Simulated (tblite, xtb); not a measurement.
C3H7O (SMILES CC(C)=[OH+]), charge +1, singlet, geometry from GFN2-xTB. Base run: GFN1-xTB run with xtb.

Geometry (Å):
```xyz
11

O     -0.1220    -0.1194     1.3280
C     -0.0080    -0.0110     0.0688
C      0.0737     1.2836    -0.6023
C      0.0485    -1.2534    -0.6959
H     -0.3228     2.1043    -0.0049
H      0.3327    -2.0966    -0.0682
H     -0.4023     1.2625    -1.5820
H      1.1305     1.5022    -0.7978
H      0.6926    -1.1685    -1.5694
H     -0.9559    -1.4669    -1.0800
H     -0.1846     0.7031     1.8543
```
Charge +1, spin multiplicity 1.
All else is at xtb's defaults.
Base energy -14.32731 Eh.

Programs used: tblite, xtb; a row that names a program was run with it.

Variants of this job, named by their change:

```csv
change,ΔE vs base (mEh),HOMO-LUMO gap (eV),G_solv (kcal/mol),SCF cycles
base,0.000,4.63,-,9
program = tblite; method = gfn1,0.000,-,-,-
"program = tblite; method = gfn1; option = (--efield, 0,0,0.1)",0.134,-,-,-
gbsa = toluene,…,4.66,…,9
gbsa = water,…,…,…,10
etemp = 10000,-13.747,4.87,-,9
alpb = ch2cl2,-83.336,4.67,-52.43,9
alpb = ether,-79.309,4.66,-50.35,10
etemp = 5000,-0.415,4.65,-,10
```

Task: Some entries are withheld; supply them.

Result: 
- gbsa = toluene, ΔE vs base (mEh): -76.583
- gbsa = toluene, G_solv (kcal/mol): -48.16
- gbsa = water, ΔE vs base (mEh): -95.600
- gbsa = water, HOMO-LUMO gap (eV): 4.69
- gbsa = water, G_solv (kcal/mol): -60.49

ALPB and GBSA are two models with their own fitted parameters for each solvent, which aren't always the measured dielectric constant.
